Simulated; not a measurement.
Question: All-electron atom: Rg I in [Rn] 5f14 6d10 7d1 (a chosen configuration; the ground configuration is not known). Method: Dirac Kohn-Sham, SOGGA, spin-unpolarised, spherical densities, point nucleus; open shells are shared between the two j in proportion to 2j + 1; computed with a radial shooting solver on a logarithmic mesh with Libxc functionals.

Spin-orbit splittings of the eigenvalues, e(l+1/2) - e(l-1/2), with zeta = 2 splitting/(2l+1) and mean radii in bohr:

| shell | occ. | splitting (eV) | zeta (eV) | <r> j=l-1/2 | <r> j=l+1/2 |
|---|---|---|---|---|---|
| 2p | 6 | 10350 | 6901 | 0.03181 | 0.04509 |
| 3p | 6 | ? | ? | 0.1002 | 0.1239 |
| 3d | 10 | 429.1 | 171.6 | 0.1056 | 0.1121 |
| 4p | 6 | 709.0 | 472.6 | 0.2282 | 0.2717 |
| 4d | 10 | 114.8 | 45.93 | 0.2631 | 0.2746 |
| 4f | 14 | 33.64 | 9.611 | 0.2540 | 0.2594 |
| 5p | 6 | 201.4 | 134.3 | 0.4695 | 0.5554 |
| 5d | 10 | 28.45 | 11.38 | 0.5890 | 0.6149 |
| 5f | 14 | 5.818 | 1.662 | 0.7239 | 0.7418 |
| 6p | 6 | 40.22 | 26.81 | 1.022 | 1.267 |
| 6d | 10 | 2.846 | 1.138 | 1.718 | 1.863 |
| 7d | 1 | 0.02255 | 0.009020 | 10.56 | 10.80 |

Estimate the 3p splitting.

Answer: 2499 eV (zeta = 1666 eV).

The run behind this took 0.26 s of wall time on one thread (processor not recorded).
